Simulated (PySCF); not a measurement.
MZn cations for M along the halogens

MP2 with double-zeta basis sets in PySCF, for the lowest determinant that a PBE0 search found; no spin–orbit coupling. De refers to high-spin ground-configuration atoms (the charge goes to the atom of lower measured ionisation energy or higher electron affinity, which is not always the lowest computed limit).

```tsv
M	basis	reference, frozen orbitals	charged atom	state (unpaired electrons)	Re (Å)	ωe (cm⁻¹)	De (eV)
F	x2c-SVPall	RHF, 6	Zn+	singlet (closed shell)	1.726	724	2.95
Cl	x2c-SVPall	RHF, 10	Zn+	singlet (closed shell)	2.062	480	2.53
Br	pcseg-1	RHF, 14	Zn+	singlet (closed shell)	2.190	367	2.37
I	def2-SVP	RHF, 9	Zn+	singlet (closed shell)	2.392	282	1.98
At	def2-SVP	RHF, 9	At+	singlet (closed shell)	2.487	247	n/a
```

The shortest bond is that of ZnF⁺ (1.726 Å), the longest that of ZnAt⁺ (2.487 Å).

The rows differ in basis set, which adds steps of its own.

Down a group the atoms grow and get heavier, so bonds lengthen and wavenumbers fall; this series shows no clear exception.

Correlated steps freeze the inner cores (6 to 14 orbitals); shallow outer-core shells are correlated. Correlated levels converge slowly with the basis: in double zeta they bind strong bonds too weakly, by up to about 1 eV, and carry superposition errors of some tenths. These are scalar-relativistic numbers at best; spin–orbit coupling would shift them, the dissociation energy most. For an ion De counts to the pair picked by the measured ionisation energies or electron affinities, which need not be the lowest pair at this level. Where the molecule has an RHF reference, its open-shell atoms are computed with UHF.
